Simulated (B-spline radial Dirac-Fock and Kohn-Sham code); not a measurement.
## Form factor and incoherent scattering function of Bk⁷³⁺

System: Bk⁷³⁺ in the configuration 1s2 2s2 2p6 3s2 3p6 3d6.

Input file task.json (cfg lists n, l and occupation; rrms is the nuclear radius in fm):

```json
{"items": [{
  "Z": 97,
  "q": 73,
  "cfg": [[1, 0, 2], [2, 0, 2], [2, 1, 6], [3, 0, 2], [3, 1, 6], [3, 2, 6]],
  "A": 247,
  "rrms": 5.8153,
  "do": ["scatter"],
  "s": [0.0, 0.05, 0.1, 0.15, 0.2, 0.25, 0.3, 0.35, 0.4, 0.45, 0.5, 0.6, 0.7, 0.8, 0.9, 1.0, 1.1, 1.2, 1.4, 1.6, 1.8, 2.0, 2.5, 3.0, 3.5, 4.0, 5.0, 6.0],
  "pz": [0, 0.1, 0.2, 0.3, 0.4, 0.5, 0.6, 0.8, 1.0, 1.2, 1.4, 1.6, 1.8, 2.0, 2.5, 3.0, 4.0, 5.0, 7.0, 10.0, 15.0, 20.0, 30.0, 40.0, 60.0, 100.0],
  "hv_scatter": [2000, 8047.8, 10000, 17479.3, 20000, 30000, 100000, 1000000]
}]}
```

Command: `python xray_run.py task.json out`

Model: relativistic Hartree-Fock (Dirac-Fock) wave functions, averaged over the configuration. Program: a radial atomic solver. f₀ is the Fourier transform of the spherical electron density, S the Waller-Hartree incoherent function, and s = sin θ/λ. The electron scattering factor follows from the Mott-Bethe formula f_e = 0.023934 Å⁻¹·(Z − f₀)/s².

```
s (Å⁻¹)      f₀       S  f_e (Å)
      0  24.000   0.000        –
   0.05  23.995   0.005  698.925
    0.1  23.978   0.020  174.770
   0.15  23.951   0.045   77.704
    0.2  23.914   0.079   43.731
   0.25  23.865   0.124   28.007
    0.3  23.806   0.178   19.465
   0.35  23.737   0.241   14.314
    0.4  23.657   0.314   10.971
   0.45  23.567   0.396    8.679
    0.5  23.467   0.487    7.040
    0.6  23.238   0.695    4.904
    0.7  22.971   0.935    3.616
    0.8  22.669   1.206    2.780
    0.9  22.333   1.505    2.206
      1  21.967   1.829    1.796
    1.1  21.571   2.176    1.492
    1.2  21.150   2.542    1.261
    1.4  20.241   3.322    0.937
    1.6  19.263   4.146    0.727
    1.8  18.238   4.994    0.582
      2  17.190   5.848    0.478
    2.5  14.598   7.917    0.316
      3  12.242   9.787    0.225
    3.5  10.267  11.408    0.169
      4   8.717  12.790    0.132
      5   6.712  14.970    0.086
      6   5.633  16.595    0.061
```

f₀ starts at the number of electrons, 24, and has fallen to half at s ≈ 3.06 Å⁻¹. The sum of ⟨r²⟩ over the electrons is 0.2937 bohr². For an ion f_e diverges as s goes to zero, because of the net charge.

Values without a named source are computed, but for edge energies of neutral atoms, which are taken from tables.
